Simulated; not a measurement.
The gradient vanishes at this geometry of GeH4Si2 (point group Cs).

```xyz
7

Si     0.5123    -1.1140     0.8003
Ge     2.0747    -0.2916    -0.5877
Si    -0.6567     0.5233    -0.2050
H      0.1039    -2.0795     1.8438
H      0.6197     0.8934    -1.0651
H     -1.6794     0.2556    -1.2513
H     -0.9745     1.8127     0.4649
```
Charge 0, spin multiplicity 1.

### Question
A frequency calculation with PBE0/def2-TZVP, restricted follows. What does it show?

### Answer
Minimum. Harmonic wavenumbers (cm⁻¹): 126, 214, 411, 439, 456, 508, 527, 556, 750, 954, 1071, 1712, 2206, 2212, 2259.
